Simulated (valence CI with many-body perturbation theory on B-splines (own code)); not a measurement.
# Cm LXIV: electric-dipole lines

Computed by relativistic CI+MBPT: five valence electrons over a frozen Dirac-Fock core [Ar] 3d10, radial functions for each j: 9 s, 9 p, 8 d, 6 f, 3 g, 1 h, with the one-electron correlation potential Σ1 (screened to all orders), the two-electron term Σ2, the three-electron term Σ3, Breit, model QED; selected single and double excitations, second order for the rest (own B-spline code, finite nucleus).

No measured spectrum was set against this ion. As an estimate, large intervals hold to a few tenths of a per cent, small ones and those within an open d or f shell to about a per cent. Among the levels kept, up to 520 cm⁻¹ of a level comes from second order outside the variational space, and about a tenth of that is noise between levels of different J, which matters for small intervals.

Lines 151 to 200 of 225 in falling wavelength, among levels below 969.64 eV, chosen from the strongest by gf and those to the six lowest levels. Wavelengths and rates use the calculated energies. Electric multipoles are in the length gauge, E1 and E2 with the static RPA response of the core. Weak lines are less certain than strong ones. Lines between different terms over intervals too small for the method are left out, as are lines whose strength nearly cancels. Where a level lies close to another of its J and parity, the split of strength between their lines is uncertain. The highest levels of a list are the least certain.

Levels are named by their leading jj configuration (3d3/2^4 stands for four electrons in 3d with j = 3/2), which in mixed levels can hold well under half, so a name can repeat and another be missing. Letters in brackets count levels of one name in rising energy.

```tsv
λ vac (nm)	Upper	Lower	A (s⁻¹)	S (a.u.) with core polarisation	S without
3.538	(4s^2 4p1/2 4p3/2 4f5/2) J=5/2 [b]	(4s^2 4p1/2 4p3/2 4d3/2) J=5/2 [a]	8.85e+10	1.16e-02	1.21e-02
3.536	(4s 4p1/2^2 4p3/2 4d5/2) J=3/2 [b]	(4s 4p1/2^2 4p3/2^2) J=5/2	4.88e+10	4.26e-03	4.44e-03
3.501	(4s 4p1/2^2 4p3/2 4d5/2) J=5/2 [b]	(4s 4p1/2^2 4p3/2^2) J=5/2	7.09e+10	9.01e-03	9.42e-03
3.136	(4s^2 4p1/2 4p3/2 4f5/2) J=5/2 [a]	(4s 4p1/2^2 4p3/2^2) J=3/2	5.25e+10	4.79e-03	5.01e-03
2.748	(4s 4p1/2^2 4p3/2 4d3/2) J=5/2 [a]	(4s^2 4p1/2^2 4d5/2) J=5/2	7.14e+08	4.39e-05	4.59e-05
2.743	(4s 4p1/2^2 4p3/2 4d3/2) J=3/2 [a]	(4s^2 4p1/2^2 4d5/2) J=5/2	7.93e+07	3.23e-06	3.37e-06
2.706	(4s^2 4p3/2^3) J=3/2	(4s^2 4p1/2^2 4d5/2) J=5/2	2.06e+06	8.04e-08	8.30e-08
2.701	(4s 4p1/2^2 4p3/2 4d3/2) J=7/2	(4s^2 4p1/2^2 4d5/2) J=5/2	5.08e+10	3.95e-03	4.14e-03
2.624	(4s 4p1/2^2 4p3/2 4d3/2) J=3/2 [b]	(4s^2 4p1/2^2 4d5/2) J=5/2	7.97e+09	2.84e-04	2.98e-04
2.582	(4s 4p1/2^2 4p3/2 4d3/2) J=5/2 [b]	(4s^2 4p1/2^2 4d5/2) J=5/2	5.54e+09	2.82e-04	2.97e-04
2.330	(4s^2 4p1/2 4d3/2^2) J=5/2	(4s^2 4p1/2^2 4d5/2) J=5/2	5.18e+07	1.94e-06	2.04e-06
2.328	(4s 4p1/2 4p3/2^3) J=3/2 [a]	(4s^2 4p1/2 4p3/2^2) J=1/2	6.79e+10	1.69e-03	1.77e-03
2.293	(4s 4p1/2^2 4p3/2 4d3/2) J=5/2 [a]	(4s^2 4p1/2^2 4d3/2) J=3/2	2.10e+10	7.49e-04	7.85e-04
2.289	(4s 4p1/2^2 4p3/2 4d3/2) J=3/2 [a]	(4s^2 4p1/2^2 4d3/2) J=3/2	1.46e+11	3.47e-03	3.63e-03
2.288	(4s 4p1/2^2 4p3/2 4d5/2) J=5/2 [a]	(4s^2 4p1/2^2 4d5/2) J=5/2	6.70e+11	2.38e-02	2.49e-02
2.287	(4s 4p1/2^2 4p3/2 4d3/2) J=1/2 [a]	(4s^2 4p1/2^2 4d3/2) J=3/2	5.12e+09	6.04e-05	6.34e-05
2.285	(4s 4p1/2 4p3/2^3) J=3/2 [a]	(4s^2 4p1/2 4p3/2^2) J=5/2	1.14e+11	2.68e-03	2.81e-03
2.280	(4s 4p1/2^2 4p3/2^2) J=5/2	(4s^2 4p1/2^2 4p3/2) J=3/2	1.01e+12	3.55e-02	3.72e-02
2.263	(4s^2 4p3/2^3) J=3/2	(4s^2 4p1/2^2 4d3/2) J=3/2	9.40e+09	2.15e-04	2.25e-04
2.259	(4s 4p1/2^2 4p3/2 4d5/2) J=7/2 [a]	(4s^2 4p1/2^2 4d5/2) J=5/2	1.94e+11	8.81e-03	9.22e-03
2.253	(4s 4p1/2 4p3/2^3) J=3/2 [a]	(4s^2 4p1/2 4p3/2^2) J=3/2	3.31e+12	7.48e-02	7.84e-02
2.252	(4s 4p1/2^2 4p3/2 4d5/2) J=3/2 [a]	(4s^2 4p1/2^2 4d5/2) J=5/2	4.37e+11	9.85e-03	1.03e-02
2.231	(4s 4p1/2 4p3/2^3) J=5/2	(4s^2 4p1/2 4p3/2^2) J=5/2	3.51e+12	1.15e-01	1.21e-01
2.219	(4s 4p1/2^2 4p3/2 4d5/2) J=7/2 [b]	(4s^2 4p1/2^2 4d5/2) J=5/2	3.15e+12	1.36e-01	1.42e-01
2.209	(4s 4p1/2 4p3/2^3) J=1/2	(4s^2 4p1/2 4p3/2^2) J=1/2	3.37e+12	3.59e-02	3.76e-02
2.206	(4s 4p1/2^2 4p3/2 4d3/2) J=3/2 [b]	(4s^2 4p1/2^2 4d3/2) J=3/2	2.43e+12	5.15e-02	5.39e-02
2.204	(4s 4p1/2 4p3/2^3) J=3/2 [b]	(4s^2 4p1/2 4p3/2^2) J=1/2	1.81e+12	3.82e-02	4.00e-02
2.201	(4s 4p1/2 4p3/2^3) J=5/2	(4s^2 4p1/2 4p3/2^2) J=3/2	8.71e+10	2.75e-03	2.88e-03
2.194	(4s^2 4p1/2 4d3/2^2) J=3/2	(4s^2 4p1/2^2 4d5/2) J=5/2	1.16e+10	2.43e-04	2.53e-04
2.190	(4s 4p1/2^2 4p3/2^2) J=1/2	(4s^2 4p1/2^2 4p3/2) J=3/2	2.48e+12	2.57e-02	2.69e-02
2.182	(4s 4p1/2^2 4p3/2^2) J=3/2	(4s^2 4p1/2^2 4p3/2) J=3/2	4.62e+12	9.49e-02	9.94e-02
2.177	(4s 4p1/2^2 4p3/2 4d5/2) J=3/2 [b]	(4s^2 4p1/2^2 4d5/2) J=5/2	2.93e+12	5.97e-02	6.25e-02
2.176	(4s 4p1/2^2 4p3/2 4d3/2) J=5/2 [b]	(4s^2 4p1/2^2 4d3/2) J=3/2	5.16e+12	1.57e-01	1.65e-01
2.173	(4s 4p1/2^2 4p3/2 4d3/2) J=1/2 [b]	(4s^2 4p1/2^2 4d3/2) J=3/2	4.10e+12	4.15e-02	4.35e-02
2.165	(4s 4p1/2 4p3/2^3) J=3/2 [b]	(4s^2 4p1/2 4p3/2^2) J=5/2	6.32e+12	1.27e-01	1.33e-01
2.164	(4s 4p1/2^2 4p3/2 4d5/2) J=5/2 [b]	(4s^2 4p1/2^2 4d5/2) J=5/2	2.57e+12	7.71e-02	8.07e-02
2.141	(4s 4p1/2 4p3/2^3) J=1/2	(4s^2 4p1/2 4p3/2^2) J=3/2	4.83e+12	4.68e-02	4.90e-02
2.137	(4s 4p1/2 4p3/2^3) J=3/2 [b]	(4s^2 4p1/2 4p3/2^2) J=3/2	1.75e+10	3.37e-04	3.55e-04
2.021	(4s^2 4p1/2 4d3/2 4d5/2) J=7/2	(4s^2 4p1/2^2 4d5/2) J=5/2	2.32e+08	7.57e-06	8.01e-06
2.014	(4s^2 4p1/2 4p3/2 4d3/2) J=5/2 [a]	(4s^2 4p1/2^2 4p3/2) J=3/2	6.91e+09	1.67e-04	1.75e-04
2.013	(4s^2 4p1/2 4d3/2 4d5/2) J=5/2	(4s^2 4p1/2^2 4d5/2) J=5/2	2.28e+11	5.51e-03	5.78e-03
2.009	(4s^2 4p1/2 4p3/2 4d3/2) J=3/2 [a]	(4s^2 4p1/2^2 4p3/2) J=3/2	4.47e+11	7.16e-03	7.51e-03
2.009	(4s^2 4p1/2 4p3/2 4d3/2) J=1/2 [a]	(4s^2 4p1/2^2 4p3/2) J=3/2	2.90e+09	2.32e-05	2.44e-05
1.999	(4s^2 4p1/2 4d3/2 4d5/2) J=3/2	(4s^2 4p1/2^2 4d5/2) J=5/2	8.54e+10	1.35e-03	1.41e-03
1.994	(4s^2 4p1/2 4d3/2^2) J=5/2	(4s^2 4p1/2^2 4d3/2) J=3/2	3.84e+12	9.03e-02	9.47e-02
1.964	(4s 4p1/2^2 4p3/2 4d5/2) J=5/2 [a]	(4s^2 4p1/2^2 4d3/2) J=3/2	8.97e+08	2.01e-05	2.11e-05
1.943	(4s^2 4p1/2 4p3/2 4f5/2) J=7/2 [a]	(4s^2 4p1/2^2 4d5/2) J=5/2	5.36e+12	1.55e-01	1.63e-01
1.942	(4s^2 4p1/2 4p3/2 4f5/2) J=5/2 [a]	(4s^2 4p1/2^2 4d5/2) J=5/2	1.29e+12	2.79e-02	2.93e-02
1.939	(4s^2 4p1/2 4p3/2 4f5/2) J=7/2 [b]	(4s^2 4p1/2^2 4d5/2) J=5/2	2.04e+12	5.88e-02	6.17e-02
1.937	(4s 4p1/2^2 4p3/2 4d5/2) J=3/2 [a]	(4s^2 4p1/2^2 4d3/2) J=3/2	5.92e+10	8.49e-04	8.92e-04
```

The run behind this took 4.1 min on one thread of Arm Neoverse V1. The host was shared with other jobs.
